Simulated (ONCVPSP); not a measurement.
**Cutoff test, actinium, ONCV**

actinium, optimised norm-conserving Vanderbilt (ONCV), made with ONCVPSP 4.0.1 (PBE, scalar-relativistic). Core [Xe] 4f14 5d10 6s2, reference 6p6 6d1 7s2. Waves: 7s: rc 3.90 bohr, ncon 3, nbas 6, qcut 1.5 1/bohr, 2 projectors, debl 2.3 Ha; 6p: rc 2.50 bohr, ncon 5, nbas 9, qcut 4.8 1/bohr, 2 projectors, debl 3.7 Ha; 6d: rc 4.00 bohr, ncon 4, nbas 9, qcut 4.4 1/bohr, 1 projector; f scattering state at 0.18 Ha: rc 4.05 bohr, ncon 4, nbas 7, qcut 2.6 1/bohr, 2 projectors, debl 1.5 Ha. Local part: polynomial inside 1.60 bohr (lpopt 5, dvloc0 1 Ha). Core correction: polynomial model core, fcfact 0.2.

In the f channel the program set the typed energies aside and used 0.001, 1.501 Ha.

Task: For each optimised wave give the share of its norm inside rc, the residual kinetic energy above qcut (Ha) and the cutoffs (Ha) for errors of 10, 1, 0.1 and 0.01 mHa per electron.

Result:

```json
{"wave": "7s", "norm inside rc": "0.423", "residual KE": "2.0e-03", "10 mHa": "0.6", "1 mHa": "1.8", "0.1 mHa": "5.4", "0.01 mHa": "9.7"}
{"wave": "s projector 2", "norm inside rc": "0.244", "residual KE": "5.7e-01", "10 mHa": "7.1", "1 mHa": "10.2", "0.1 mHa": "21.2", "0.01 mHa": "45.2"}
{"wave": "6p", "norm inside rc": "0.810", "residual KE": "1.1e-04", "10 mHa": "6.5", "1 mHa": "9.3", "0.1 mHa": "12.1", "0.01 mHa": "37.9"}
{"wave": "p projector 2", "norm inside rc": "0.158", "residual KE": "1.3e-03", "10 mHa": "8.9", "1 mHa": "12.2", "0.1 mHa": "41.5", "0.01 mHa": "51.3"}
{"wave": "6d", "norm inside rc": "0.684", "residual KE": "3.8e-10", "10 mHa": "2.8", "1 mHa": "4.1", "0.1 mHa": "5.2", "0.01 mHa": "6.3"}
{"wave": "f projector 1", "norm inside rc": "0.897", "residual KE": "8.5e-02", "10 mHa": "10.2", "1 mHa": "12.7", "0.1 mHa": "68.0", "0.01 mHa": "not reached"}
{"wave": "f projector 2", "norm inside rc": "0.295", "residual KE": "9.7e-01", "10 mHa": "16.3", "1 mHa": "20.7", "0.1 mHa": "30.5", "0.01 mHa": "49.8"}
```

The occupied waves need 9.3 Ha and 12 Ha for 1 and 0.1 mHa. Note: ghosts flagged at negative energy: s at -66.5 eV, f at -308.5 eV; GHOST(+) flagged for f at 37.4 eV, s at 50.8 eV, p at 123.2 eV, f at 215.7 eV. A true bound ghost makes a file unfit for plane-wave use. 1 of 4 tests not solved or not reliable.

The ONCVPSP run behind this took 4.7 s of wall time on one thread (processor not recorded).
